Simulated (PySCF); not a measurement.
Structure problem from calculated spectra and properties.

Formula: C7H15GaO.

* Rotational structure: rotational constants A, B, C: 1.518, 0.743, 0.596 GHz [PBE0-D3(BJ)/def2-SVP]
* UV, strongest line: among the 10 lowest singlet transitions: S4 at 7.35 eV (169 nm, f = 0.335) [TDDFT wB97X-D/def2-SVPD]
* Valence photoelectron: vertical ionisation energy: 9.48 eV [ΔSCF wB97X-D/def2-SVPD]
* 13C NMR: chemical shifts (computed TMS as zero) by class: 142.8 (1 C), 129.9 (1 C), 77.4 (1 C), 73.9 (1 C), 40.2 (1 C), 37.9 (1 C), 29.1 (1 C) ppm [GIAO PBE0/pcSseg-1]
* NMR, other nuclei: isotropic shieldings of nuclei other than C and H, by class: 278 (1 O), 1421 (1 Ga) ppm [GIAO PBE0/pcSseg-1]
* Polarisability: 117.6 au [wB97X-D/def2-SVPD]
* Triplet: lowest triplet excitation (Tamm–Dancoff): 4.46 eV [TDA wB97X-D/def2-SVPD]

The electronic properties come from PySCF, for the isolated species, density fitting. Levels stand in brackets. The structure is a single PBE0-D3(BJ)/def2-SVP conformer in the gas phase; no vibrational or solvent corrections. Relativistic effects, spin–orbit coupling among them, are left out although an element past zinc is present. Each NMR value is the plain mean over a class of atoms that symmetry, rotation or inversion makes alike.

Question: What is the compound? Reason from the data.

Answer: Numbering: `[CH2:1]=[CH:2][CH2:3][C@H:4]1[CH2:5][CH2:6][O+:7]([GaH3-:8])[CH2:9]1`. 7 carbons fall into 7 classes; from least to most shielded: alkene CH carbon [C2] (142.8 ppm), terminal =CH2 carbon [C1] (129.9 ppm), ring sp3 carbon bound to oxygen [C9] (77.4 ppm), ring sp3 carbon bound to oxygen [C6] (73.9 ppm), allylic carbon [C3] (40.2 ppm), sp3 CH carbon [C4] (37.9 ppm), ring CH2 carbon [C5] (29.1 ppm). The other shieldings belong to: 278 ppm, oxygen bonded to 2 C and Ga [O7]; 1421 ppm, gallium bonded to O and 3 H [Ga8]. The first electron is taken from the HOMO, whose largest Löwdin shares are 0.34 on the gallium bonded to O and 3 H, 0.26 on a hydrogen on gallium, 0.20 on a hydrogen on gallium and 0.05 on the oxygen bonded to 2 C and Ga. The optimised geometry has point group C1 and is an asymmetric top. Structure: `C=CC[C@H]1CC[O+]([GaH3-])C1`. Computed isomers that give other values at the same levels: `C1CC[O+]([GaH2-][CH]2CC2)C1` (13C chemical shifts (computed TMS as zero) by class: 71.0 (2 C), 25.2 (2 C), 3.7 (2 C), -3.8 (1 C) ppm). The assignments are read from this structure; whether some other isomer fits the data as well wasn't checked. The mirror image fits equally.

Wall-clock times with 24 atoms in the input: PBE0/pcSseg-1 NMR shielding (2 runs), 54 s to 2.1 min each; PBE0-D3(BJ)/def2-SVP geometry optimisation, 10 min; TDDFT wB97X-D/def2-SVPD, 27 min. They ran on one thread of Arm Neoverse N1 or Arm Neoverse V2. The times give a sense of scale, and aren't a controlled comparison. The hosts were shared with other jobs.
